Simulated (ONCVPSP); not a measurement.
**An all-electron radial function and its pseudo partner (Np (Z = 93))**

Columns: radius, all-electron u(r) and pseudo u(r) of the 6d shell (level -14.31 eV) of neptunium in the configuration [Xe] 4f14 5d10 5f4 6s2 6p6 6d1; PBE, scalar-relativistic, ONCV scheme, ONCVPSP 4.0.1.

```csv
r (bohr),all-electron,pseudo
0.158,0.0161,0.0011
0.316,0.1631,0.0086
0.474,-0.1305,0.0277
0.632,-0.3032,0.0621
0.790,-0.2678,0.1127
0.948,-0.1146,0.1784
1.106,0.0733,0.2558
1.264,0.2502,0.3403
1.422,0.3974,0.4262
1.580,0.5100,0.5075
1.738,0.5898,0.5785
1.896,0.6413,0.6345
2.054,0.6694,0.6722
2.212,0.6791,0.6901
2.370,0.6747,0.6893
2.528,0.6596,0.6729
2.686,0.6370,0.6456
2.844,0.6090,0.6127
3.002,0.5775,0.5782
3.160,0.5440,0.5440
3.318,0.5095,0.5095
3.476,0.4747,0.4747
3.634,0.4404,0.4403
3.792,0.4069,0.4069
3.950,0.3746,0.3745
4.108,0.3437,0.3437
```

Q: How many radial nodes do the two functions have?

A: The all-electron 6d function has n − l − 1 = 3 (the table is too coarse to show those close to the nucleus); the pseudo-wave has 0, since the states of the same l below it are removed with the core.

Q: At about which radius was the pseudo-wave matched?

A: 3.16 bohr, where the columns begin to agree (steps of 0.16 bohr).

Q: Where does each function peak?

A: Outermost all-electron maximum near 2.21 bohr, pseudo maximum near 2.21 bohr (to the table’s step).

Q: Is the pseudo-wave norm-conserving?

A: Yes: the ONCV scheme keeps the norm inside the radius equal to the all-electron one, which fixes the energy derivative of the logarithmic derivative at the level.

Cost: the ONCVPSP run behind this took 5.8 s of wall time on one thread (processor not recorded).
